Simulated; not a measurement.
Cm I, configuration [Rn] 5f8 6d1 7s1 (not the ground configuration). Calculated with a radial shooting solver on a logarithmic mesh with Libxc functionals: scalar-relativistic Kohn-Sham, PBE, spin-polarised, spherical densities, finite nucleus; open shells are filled with parallel spins first (spin-orbit coupling, left out, can overturn this in heavy ions); Fermi nuclear charge, rms radius 5.8153 fm.

Radial electron density D(r) = 4 pi r^2 rho(r):

r (bohr),D(r) (e/bohr),spin D(r)
0.001028,28.62,0.000448
0.001216,35.11,0.000543
0.00145,43.17,0.000659
0.001715,52.12,0.000782
0.002029,62.32,0.000914
0.0024,73.66,0.00105
0.002839,85.91,0.00118
0.003359,98.62,0.00129
0.003973,111.2,0.00136
0.0047,122.6,0.00136
0.00556,132.0,0.00128
0.006577,138.3,0.00108
0.007842,140.7,0.000733
0.009277,138.8,0.000287
0.01097,133.6,-0.000222
0.01298,127.2,-0.000699
0.01536,123.1,-0.00101
0.01817,124.7,-0.00103
0.02149,134.5,-0.000676
0.02542,152.1,-0.0000412
0.03007,172.6,0.000618
0.03557,187.9,0.00103
0.04208,190.3,0.00145
0.05018,177.7,0.00389
0.05936,160.0,0.0133
0.07021,151.3,0.0396
0.08306,160.3,0.0993
0.09825,178.6,0.215
0.1162,184.8,0.413
0.1375,165.5,0.703
0.1626,133.2,1.05
0.1924,116.3,1.34
0.2276,124.7,1.40
0.2714,136.3,1.07
0.321,122.5,0.478
0.3798,88.15,0.0204
0.4492,58.44,0.186
0.5314,46.91,1.24
0.6286,44.79,2.93
0.7436,39.67,4.59
0.8797,30.33,5.51
1.041,21.80,5.40
1.231,16.21,4.49
1.456,12.21,3.25
1.736,8.386,2.10
2.054,5.169,1.37
2.43,2.876,0.987
2.874,1.567,0.793
3.4,0.9205,0.656
4.022,0.5846,0.507
4.758,0.3632,0.342
5.628,0.2022,0.196
6.658,0.09789,0.0956
7.876,0.04119,0.0404
9.391,0.01431,0.0140
11.11,0.004470,0.00437
13.14,0.001170,0.00114
15.55,0.0002466,0.000237

D(r) has 4 maxima, at r = 0.00784, 0.0398, 0.112, 0.274 bohr, and minima at 0.0161, 0.0702, 0.195 bohr, inside which lie 1.82, 10.78, 30.15 electrons.

Time and hardware: the calculation behind this took 0.34 s of wall time on one thread (processor not recorded).
